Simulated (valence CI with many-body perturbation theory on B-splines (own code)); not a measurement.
## Sensitivity of CI+MBPT for Hs5+

Calculated by valence CI with perturbative core correlation (CI+MBPT): three valence electrons over a frozen Dirac-Fock core [Rn] 5f14, radial functions for each j: 6 s, 6 p, 5 d, 5 f, 1 g, with the one-electron correlation potential Σ1, the two-electron term Σ2, the three-electron term Σ3, Breit, model QED; selected CI, second order for the rest, scaled by the run's own slope (own B-spline code, finite nucleus).

No measured spectrum was set against this ion. As an estimate, terms of the open shell hold to 2 to 4 % of their energy, and close levels can change places; different configurations can be misplaced against each other by 1,000 to 8,000 cm⁻¹. Only levels of the ground parity were solved; by the run's estimate the other parity begins above the list, which can be wrong where configurations are misplaced.

The reference run has the lowest level (6d3/2^3) J=3/2 and an ionisation energy of 64.4389 eV. Its largest variational space holds 3734 state functions.

Levels are named by their leading jj configuration (3d3/2^4 stands for four electrons in 3d with j = 3/2), which in mixed levels can hold well under half, so a name can repeat and another be missing. Letters in brackets count levels of one name in rising energy.

Changed runs:
A. scale of Σ1 1 → 0; scale of Σ2 1 → 0; three-electron term on → off
B. QED terms on → off
C. box radius (bohr) 14.52 → 11.92
D. scale of Σ1 1 → -1 (bad on purpose)

Excitation energies of the reference run in cm⁻¹, and shifts in cm⁻¹:

| Level | Reference | A | B | C | D |
| --- | --- | --- | --- | --- | --- |
| (6d3/2^2 6d5/2) J=5/2 [a] | 15089 | -2222 | -48 | +0.1 | -4069 |
| (6d3/2^2 6d5/2) J=3/2 | 19896 | -2347 | -64 | +0.4 | -3828 |
| (6d3/2^2 6d5/2) J=7/2 | 21879 | -2800 | -58 | +0.3 | -4823 |
| (6d3/2^2 6d5/2) J=1/2 | 22844 | -2503 | -77 | +0.5 | -4120 |
| (6d3/2^2 6d5/2) J=9/2 | 23824 | -2715 | -53 | +0.5 | -4452 |
| (6d3/2^2 6d5/2) J=5/2 [b] | 36534 | -3836 | -127 | +0.6 | -5996 |
| (6d3/2 6d5/2^2) J=7/2 [a] | 37811 | -4901 | -110 | +0.6 | -8048 |
| (6d3/2^2 7s) J=3/2 | 40528 | -5557 | -479 | +0.6 |  |
| (6d3/2 6d5/2^2) J=9/2 | 40641 | -4971 | -106 | +0.6 | -8567 |
| (6d3/2 6d5/2^2) J=1/2 | 42251 | -5299 | -174 | +0.7 | -8445 |
| (6d3/2^2 7s) J=5/2 | 44219 | -5742 | -502 | +0.6 | -6449 |
| (6d3/2 6d5/2^2) J=3/2 | 45320 | -5816 | -373 | +0.7 | -6395 |
| Ionisation energy (eV) | 64.4389 | -2.2743 | -0.0169 | +0.00033 | -3.3243 |

A blank means that the level has no clear partner in that run.

Run times: 5 timed runs behind this took 72 to 77 s of wall time each (median 75 s), on one thread of AMD EPYC 7R43 (Zen 3). The hosts were shared with other jobs.
